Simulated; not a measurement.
Cn, 112 electrons, occupied as [Rn] 5f14 6d10 7s2 (a chosen configuration; the ground configuration is not known). Method: scalar-relativistic Kohn-Sham, SCAN, spin-polarised, spherical densities, finite nucleus; meta-GGA in the generalised Kohn-Sham scheme; Fermi nuclear charge, rms radius 6.07 fm (estimated from 0.836 A^(1/3) + 0.57 fm); computed with a radial shooting solver on a logarithmic mesh with Libxc functionals.

Unscreened Slater integrals over Kohn-Sham orbitals (hartree). They are taken over the spin-up orbitals.

integral      value
F0(6d,6d)   0.51895
F2(6d,6d)   0.27131
F4(6d,6d)   0.18014
F0(6d,7s)   0.41542
G2(6d,7s)   0.14433
F0(6d,6p)   0.60605
F2(6d,6p)   0.29207
G1(6d,6p)   0.32448
G3(6d,6p)   0.20416
F0(6d,5f)   0.65907
F2(6d,5f)   0.18945
F4(6d,5f)  0.092953
G1(6d,5f)  0.061341
G3(6d,5f)  0.055773
G5(6d,5f)  0.045236
F0(7s,7s)   0.36557
F0(7s,6p)   0.44922
G1(7s,6p)  0.047680
F0(7s,5f)   0.47005
G3(7s,5f)  0.017839
F0(6p,6p)   0.76900
F2(6p,6p)   0.42277
F0(6p,5f)   0.90318
F2(6p,5f)   0.36356
G2(6p,5f)   0.17136
G4(6p,5f)   0.13742
F0(5f,5f)    1.2723
F2(5f,5f)   0.64948
F4(5f,5f)   0.43387
F6(5f,5f)   0.32286

Timing: the run behind this took 0.47 s (wall time) on one thread (processor not recorded).
